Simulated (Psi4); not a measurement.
HO2, charge -1, singlet, at a GFN2-xTB geometry (a gas-phase anion, which may not be bound at this level).

Psi4 was given this input:
```
memory 2 GB

molecule mol {
-1 1
  O     0.054905    0.780938   -0.032516
  O     0.039871   -0.675866   -0.028069
  H    -0.758214   -0.840575    0.484680
}

set basis cc-pvdz
set reference rhf
set freeze_core true

energy('mp2')
print_variables()
```

Question: What number of basis functions does MP2/cc-pVDZ run with Psi4 give?

Answer: 33

Question: Predict the MP2 correlation energy from MP2/cc-pVDZ.

Answer: -0.3719 Eh

A gas-phase anion may not be bound at this level; its values then depend on the basis.
